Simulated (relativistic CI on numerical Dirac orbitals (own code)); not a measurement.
Electric-dipole lines of Fm52+

These numbers are calculated, not measured: Dirac-Coulomb-Breit CI, separate exchange-only KLI orbitals for each configuration, a model potential for QED, unscaled Slater integrals (own radial code, finite nucleus).

Configurations in the expansion (outside the closed core [Ar] 3d10): 4s²4p⁶4d¹⁰4f², 4s²4p⁶4d⁹4f³, 4s²4p⁵4d¹⁰4f³, 4s²4p⁶4d¹⁰4f5s, 4s²4p⁶4d¹⁰4f5p, 4s4p⁶4d¹⁰4f³, 4s²4p⁶4d¹⁰5s², 4s²4p⁶4d⁹4f²5s, 4s²4p⁶4d¹⁰4f5d, 4s²4p⁶4d¹⁰5s5p, 4s²4p⁶4d⁹4f5s², 4s²4p⁶4d¹⁰5p², 4s²4p⁶4d¹⁰5s5d, 4s²4p⁶4d⁹4f²5p, 4s²4p⁶4d¹⁰4f5f, 4p⁶4d¹⁰4f⁴. Levels of other configurations are missing.

```
λ vac (Å)                  Lower                    Upper   A (s⁻¹)        gf  Branching (%)
   31.166  4s²4p⁶4d¹⁰4f² ³H4 [1]  4s²4p⁶4d⁹4f³ ³G°3 [151]  4.46e+11  4.55e-01           32.3
   31.427  4s²4p⁶4d¹⁰4f² ³H4 [1]  4s²4p⁶4d⁹4f³ ⁵F°5 [139]  2.32e+11  3.77e-01           75.6
   31.514  4s²4p⁶4d¹⁰4f² ³H4 [1]  4s²4p⁶4d⁹4f³ ³I°5 [135]  1.70e+12  2.79e+00           99.2
   31.594  4s²4p⁶4d¹⁰4f² ³F2 [2]  4s²4p⁶4d⁹4f³ ³G°3 [151]  9.11e+11  9.54e-01           65.9
   31.676  4s²4p⁶4d¹⁰4f² ³H5 [4]  4s²4p⁶4d⁹4f³ ¹G°4 [199]  2.99e+11  4.05e-01           37.0
   31.683  4s²4p⁶4d¹⁰4f² ³H5 [4]  4s²4p⁶4d⁹4f³ ³K°6 [198]  1.59e+11  3.12e-01           46.7
   31.703  4s²4p⁶4d¹⁰4f² ³H5 [4]  4s²4p⁶4d⁹4f³ ³K°6 [195]  1.63e+11  3.18e-01           21.7
   31.708  4s²4p⁶4d¹⁰4f² ³P0 [3]  4s²4p⁶4d⁹4f³ ³D°1 [182]  8.56e+11  3.87e-01           65.9
   31.790  4s²4p⁶4d¹⁰4f² ³F2 [2]  4s²4p⁶4d⁹4f³ ³F°2 [141]  4.26e+11  3.23e-01           95.8
   31.804  4s²4p⁶4d¹⁰4f² ³H5 [4]  4s²4p⁶4d⁹4f³ ³G°5 [193]  2.62e+11  4.37e-01           37.5
   31.840  4s²4p⁶4d¹⁰4f² ³H5 [4]  4s²4p⁶4d⁹4f³ ³G°5 [191]  3.03e+11  5.07e-01           51.6
   31.884  4s²4p⁶4d¹⁰4f² ³F2 [2]  4s²4p⁶4d⁹4f³ ³F°2 [138]  5.95e+11  4.53e-01           98.8
   31.933  4s²4p⁶4d¹⁰4f² ³F3 [6]  4s²4p⁶4d⁹4f³ ¹G°4 [199]  3.95e+11  5.43e-01           48.9
   31.958  4s²4p⁶4d¹⁰4f² ³H5 [4]  4s²4p⁶4d⁹4f³ ³F°4 [188]  2.06e+11  2.84e-01           34.0
   31.995  4s²4p⁶4d¹⁰4f² ³F3 [6]  4s²4p⁶4d⁹4f³ ³D°3 [194]  3.13e+11  3.36e-01           55.7
   32.029  4s²4p⁶4d¹⁰4f² ¹G4 [5]  4s²4p⁶4d⁹4f³ ³G°5 [193]  4.09e+11  6.92e-01           58.6
   32.066  4s²4p⁶4d¹⁰4f² ¹G4 [5]  4s²4p⁶4d⁹4f³ ³G°5 [191]  2.61e+11  4.42e-01           44.4
   32.089  4s²4p⁶4d¹⁰4f² ³F3 [6]  4s²4p⁶4d⁹4f³ ³D°3 [192]  3.33e+11  3.60e-01           76.1
   32.185  4s²4p⁶4d¹⁰4f² ¹G4 [5]  4s²4p⁶4d⁹4f³ ³F°4 [188]  3.92e+11  5.48e-01           64.5
   32.196  4s²4p⁶4d¹⁰4f² ³H5 [4]  4s²4p⁶4d⁹4f³ ¹I°6 [179]  2.30e+11  4.66e-01           97.8
   32.274  4s²4p⁶4d¹⁰4f² ¹G4 [5]  4s²4p⁶4d⁹4f³ ³F°3 [181]  5.60e+11  6.12e-01           77.5
   32.294  4s²4p⁶4d¹⁰4f² ³H5 [4]  4s²4p⁶4d⁹4f³ ¹G°4 [175]  2.25e+11  3.16e-01           63.8
   32.315  4s²4p⁶4d¹⁰4f² ³H4 [1]  4s²4p⁶4d⁹4f³ ³F°3 [103]  4.67e+11  5.12e-01           70.7
   32.371  4s²4p⁶4d¹⁰4f² ³H4 [1]  4s²4p⁶4d⁹4f³ ⁵I°4 [102]  8.70e+11  1.23e+00           99.8
   32.403  4s²4p⁶4d¹⁰4f² ³F3 [6]  4s²4p⁶4d⁹4f³ ⁵F°2 [180]  6.79e+11  5.34e-01           86.8
   32.469  4s²4p⁶4d¹⁰4f² ¹I6 [7]  4s²4p⁶4d⁹4f³ ³K°6 [198]  1.81e+11  3.72e-01           53.1
   32.490  4s²4p⁶4d¹⁰4f² ¹I6 [7]  4s²4p⁶4d⁹4f³ ³K°6 [195]  5.85e+11  1.20e+00           78.2
   32.500  4s²4p⁶4d¹⁰4f² ³H5 [4]  4s²4p⁶4d⁹4f³ ³H°6 [169]  3.73e+11  7.69e-01           90.0
   32.585  4s²4p⁶4d¹⁰4f² ³F2 [2]  4s²4p⁶4d⁹4f³ ³D°1 [109]  6.51e+11  3.11e-01           94.9
   32.621  4s²4p⁶4d¹⁰4f² ³H5 [4]  4s²4p⁶4d⁹4f³ ³G°5 [165]  2.03e+11  3.57e-01           65.1
```

Terms are leading LS components. Brackets give the number of a level in order of energy, since labels repeat. The list gives strong lines, with weight on those to low levels, without lines whose two gauges differ by over a factor of 2.5, among the lowest 200 of 1766 levels, so that lines to higher ones, which can be the strongest, are missing. Levels whose partners in the same complex of configurations lie outside the list can be far off, and so can their lines. Rates are taken at the computed energies, electric ones in the length gauge.

At this charge energies of transitions that change n are usually good to better than 1 %, and those within a shell (Δn = 0) to a few per cent.

LS names give the leading component of a level, which can be under half, so a name can repeat, a term be missing and a line seem to break the LS rules.

Timing: the run behind this took 1.1 s on one thread (processor not recorded).
